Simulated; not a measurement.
Results of a calculation; reference values are marked as such.
Species: the einsteinium ion Es70+. Configuration: [Ar] 3d10 4s1 (the NIST ground configuration).

Level of theory: scalar-relativistic Kohn-Sham, PBE, spin-unpolarised, spherical densities, point nucleus (a radial shooting solver on a logarithmic mesh with Libxc functionals).

Energy parts (eV):
| part | energy |
|---|---|
| total | -795085.39 |
| kinetic | 995626.16 |
| electron-nucleus | -1893348.85 |
| Hartree | 112270.88 |
| exchange-correlation | -9633.58 |

Orbitals (lengths in bohr, moments of r in powers of bohr; <r^-3> diverges for s and p1/2; r(90%) holds 90 % of the orbital's charge):
[
 {"orbital": "1s", "occ.": "2", "eigenvalue (eV)": "-144161.0", "<r^-3>": "-", "r(90%)": "0.0227", "<r^2>": "0.0002102"},
 {"orbital": "2s", "occ.": "2", "eigenvalue (eV)": "-31506.17", "<r^-3>": "-", "r(90%)": "0.0799", "<r^2>": "0.003098"},
 {"orbital": "2p", "occ.": "6", "eigenvalue (eV)": "-26292.34", "<r^-3>": "65830", "r(90%)": "0.0796", "<r^2>": "0.002896"},
 {"orbital": "3s", "occ.": "2", "eigenvalue (eV)": "-11361.00", "<r^-3>": "-", "r(90%)": "0.190", "<r^2>": "0.01923"},
 {"orbital": "3p", "occ.": "6", "eigenvalue (eV)": "-9916.315", "<r^-3>": "17300", "r(90%)": "0.201", "<r^2>": "0.02100"},
 {"orbital": "3d", "occ.": "10", "eigenvalue (eV)": "-8872.726", "<r^-3>": "1800", "r(90%)": "0.187", "<r^2>": "0.01730"},
 {"orbital": "4s", "occ.": "1", "eigenvalue (eV)": "-5683.047", "<r^-3>": "-", "r(90%)": "0.360", "<r^2>": "0.07284"}
]

The highest occupied level is 4s at -5683.0 eV. Summed over all electrons, <r^2> = 0.4342 bohr^2, which gives a Langevin (diamagnetic) susceptibility term of -0.344 x 10^-6 cm^3/mol. The density falls to 0.001 e/bohr^3 at r = 0.61 bohr.

Cost: the calculation behind this needed 0.09 s of wall time on one thread (processor not recorded).
